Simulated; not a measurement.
H3GeN, SMILES `[NH2][GeH]` (charge 0, multiplicity 3).

Cartesian coordinates (Å):
```xyz
5

N     -0.6704     0.1202    -0.1425
Ge     0.9805    -0.3508     0.5398
H     -1.2842    -0.6452    -0.3869
H     -1.1864     0.8130     0.3831
H      2.1605     0.0628    -0.3934
```
Charge 0, spin multiplicity 3.

Problem. Give the CASSCF energy and the corrected energy for frozen-core SC-NEVPT2@CASSCF(2e,2o)/cc-pVTZ // PBE0-D3(BJ)/def2-TZVP.

Solution. 
```json
{
  "CASSCF energy": "-2131.5663 Ha",
  "corrected_energy": "-2131.9447 Ha"
}
```
